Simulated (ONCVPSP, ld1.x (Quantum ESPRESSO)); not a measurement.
# Hardness and transferability of assorted potentials

Generated with ld1.x 7.5 (TM, RRKJ, ultrasoft, PAW), atompaw 4.2 or ONCVPSP 4.0.1. The cutoff is in Ry: for ld1.x and atompaw files where the sum of valence levels is converged to 10 mRy in a Bessel basis, for ONCV files where the hardest occupied wave has 1 mHa per electron of residual kinetic energy. The error is the largest all-electron minus pseudo excitation energy over each file’s own four to seven test configurations (ionisations up to +4, promotions, holes and added fractions of an electron), all of which were solved. The labels leave out finer settings (local radius, basis sizes, second energies), which also bear on the numbers. Spin-polarised tests are not counted. The rows are a selection from randomly drawn settings: files with unsolved tests, undetermined cutoffs or missed reference levels are left out.

A true bound ghost makes a file unfit for plane-wave use even where its test errors are small: the radial tests pick states by their node count and pass the ghost by.

```tsv
element	potential	cutoff (Ry)	largest error (meV)	bound ghosts
C	RRKJ, PW91, scalar-relativistic, rc 1.00/1.70 (sp), local smoothed, core correction yes, reference 2s2 2p2	50	+377	none
Co	TM, PBEsol, non-relativistic, rc 1.60/2.20/1.30/2.30 (spdf), local smoothed, core correction no, reference 3d7 4s1.5 4p0	140	-145	s
In	TM, PBE, scalar-relativistic, rc 2.10/2.90 (sp), local s, core correction yes, reference 5s2 5p1	18	-215	none
Nd	TM semilocal, Wu–Cohen, scalar-relativistic, rc 2.80/3.30/3.55/1.00 (spdf), local s, core correction yes, reference 4f4 5d0 6s2 6p0	300	-1621	none
Lu	PAW, PBE, scalar-relativistic, rc 1.70/2.00/3.05 (spd), local smoothed, core correction yes, reference 5s2 5p6 5d1 6s1.5 6p0	21	-311	d
W	ONCV, LDA (Perdew-Wang 92), scalar-relativistic, rc 1.75/1.80/2.45/0.95 (spdf), local smoothed, core correction no, reference 4f14 5s2 5p6 5d4 6s1, qcut 5.7/7.2/5.4/21.5, projectors 2/2/2/3	350	-6.9	s, p, d
Th	ONCV, LDA (Perdew-Wang 92), scalar-relativistic, rc 2.65/2.90/1.55/2.75 (spdf), local smoothed, core correction yes, reference 5d10 6s2 6p6 6d2 7s2, qcut 3.4/3.7/8.2/4.3, projectors 2/2/2/2	62	+405	none
```

(1) Fill in the row for Kr: ultrasoft, PBE, scalar-relativistic, rc 1.45/1.60/1.80 (spd), local d, core correction no, reference 4s2 4p6.

(2) Fill in the row for Li: TM semilocal, PBE, scalar-relativistic, rc 2.65/4.20/4.60 (spd), local d, core correction no, reference 2s0.5 2p0.

Answers

(1) cutoff 21 Ry, largest error -169 meV, bound ghosts: none.

(2) cutoff 6 Ry, largest error +6.1 meV, bound ghosts: none.

Timing: 9 timed runs behind this took 0.57 to 5.8 s of wall time each (median 3.4 s), on one thread (processor not recorded).
